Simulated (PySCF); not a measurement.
Order these species by their calculated properties.

All species are isolated and taken at one optimised geometry, non-relativistic unless stated. Electronic properties by PySCF.

Dipoles, sizes and rotational constants follow the conformer. The torsions of the flexible species, by atom-mapped SMILES:
- `[CH:1]#[C:2][SiH2:3][PH:4][SiH2:5][F:6]`: C2–Si3–P4–Si5 47°, Si3–P4–Si5–F6 74°
- `[CH:1]#[C:2][Si@H:3]([F:4])[SiH2:5][PH2:6]`: C2–Si3–Si5–P6 -71°, H–P6–Si5–Si3 163°, H–P6–Si5–Si3 70°
- `[CH2:1]=[CH:2][CH2:3]/[CH:4]=[CH:5]\[O:6][CH:7]=[O:8]`: C1–C2–C3–C4 -118°, C2–C3–C4–C5 115°, C4–C5–O6–C7 -178°, C5–O6–C7–O8 0°
- `[CH:1]#[C:2][Si@:3]([F:4])([SiH3:5])[PH2:6]`: H–P6–Si3–C2 172°, H–P6–Si3–C2 79°
- `[CH2:1]=[CH:2][C@@H:3]1[CH2:4][CH2:5][Si:6]1([OH:7])[OH:8]`: C1–C2–C3–C4 -147°, H–O7–Si6–C5 -50°, H–O8–Si6–C5 -147°
- `[CH2:1]=[CH:2][C@:3]1([OH:4])[CH2:5][Si@@H:6]([OH:7])[CH2:8]1`: C1–C2–C3–O4 -7°, H–O4–C3–C2 -55°, H–O7–Si6–C5 48°
- `[CH2:1]=[C:2]=[C:3]([CH3:4])[C:5](=[O:6])[O:7][CH3:8]`: C2–C3–C5–O6 -179°, C3–C5–O7–C8 180°

The conformers of `C[C@H]1C=CC[Si]1(O)O`, `C=C1O[SiH2]CC[C@H]1O`, `CC1C(=O)CCC1=O` and `C=CC1CO[SiH2]OC1` aren't listed.

Question: Rank by static isotropic polarisability, lowest first (B3LYP/def2-SVPD at GFN2-xTB geometries).
A. `C#C[Si@H](F)[SiH2]P`
B. `C(=O)O/C=C\CC=C`
C. `C#C[Si@](F)([SiH3])P`
D. `C=C1O[SiH2]CC[C@H]1O`
E. `C[C@H]1C=CC[Si]1(O)O`
F. `Clc1cpc[nH]1`
G. `C#C[SiH2]P[SiH2]F`
H. `CC1C(=O)CCC1=O`

Answer: H (72.7 au), F (79.5 au), B (83.6 au), E (87.0 au), D (90.9 au), G (102.1 au), A (103.7 au), C (107.1 au).

Question: Rank by smallest rotational constant, lowest first (GFN2-xTB).
A. `C=C[C@]1(O)C[Si@@H](O)C1`
B. `FP([SiH3])[SiH3]`
C. `c1pcc([nH]1)Cl`
D. `C#C[SiH2]P[SiH2]F`
E. `C=C[C@@H]1CC[Si]1(O)O`

Answer: D (0.938 GHz), A (0.992 GHz), E (1.099 GHz), C (1.248 GHz), B (1.702 GHz).

Question: By how much do the two ends of that ranking differ?

Answer: By 0.764 GHz, between `FP([SiH3])[SiH3]` and `C#C[SiH2]P[SiH2]F`.

Question: Rank by lowest singlet excitation, lowest first (TDDFT B3LYP/def2-SVPD at GFN2-xTB geometries).
A. `C=C=C(C)C(=O)OC`
B. `C=C[C@@H]1CC[Si]1(O)O`
C. `C[C@H]1C=CC[Si]1(O)O`
D. `C=C1O[SiH2]CC[C@H]1O`
E. `C=CC1CO[SiH2]OC1`
F. `CC1C(=O)CCC1=O`

Answer: F (3.87 eV), A (4.82 eV), B (5.41 eV), D (5.63 eV), C (5.93 eV), E (6.60 eV).

Question: Rank by electronic spatial extent ⟨r²⟩ about the centre of nuclear charge, lowest first (B3LYP/def2-SVPD at GFN2-xTB geometries).
A. `C(#C)[SiH2]P[SiH2]F`
B. `C=C[C@@H]1CC[Si]1(O)O`
C. `C=C=C(C)C(=O)OC`
D. `c1pc[nH]c1Cl`
E. `C#C[Si@H](F)[SiH2]P`
F. `C#C[Si@](F)([SiH3])P`

Answer: D (846 bohr²), C (1089 bohr²), B (1209 bohr²), F (1241 bohr²), A (1269 bohr²), E (1398 bohr²).

Question: Rank by HOMO–LUMO gap, highest first (B3LYP/def2-SVPD at GFN2-xTB geometries).
A. `C=C1O[SiH2]CC[C@H]1O`
B. `CC1C(=O)CCC1=O`
C. `C[C@H]1C=CC[Si]1(O)O`
D. `C#C[Si@H](F)[SiH2]P`
E. `C=CC/C=C\OC=O`

Answer: C (6.64 eV), A (6.42 eV), E (6.16 eV), D (5.92 eV), B (5.31 eV).

Question: Rank by HOMO energy, lowest first (B3LYP/def2-SVPD at GFN2-xTB geometries).
A. `C=C1O[SiH2]CC[C@H]1O`
B. `ClC1=CP=CN1`
C. `O[Si]1(O)[C@H](C=CC1)C`
D. `C#C[SiH2]P[SiH2]F`
E. `C=CC/C=C\OC=O`

Answer: D (-7.29 eV), E (-7.14 eV), C (-6.83 eV), A (-6.55 eV), B (-6.32 eV).

Question: Give the two extremes of that set in hartree.

Answer: `C#C[SiH2]P[SiH2]F`: -0.268 Eh; `Clc1cpc[nH]1`: -0.232 Eh.

Cost: 13 timed runs behind this (inputs of 9 to 18 atoms) took 12 s to 2.4 min of wall time each (median 56 s), on one thread of various Arm Neoverse and Intel Xeon processors (where recorded). Some hosts were shared, so the times are rough.
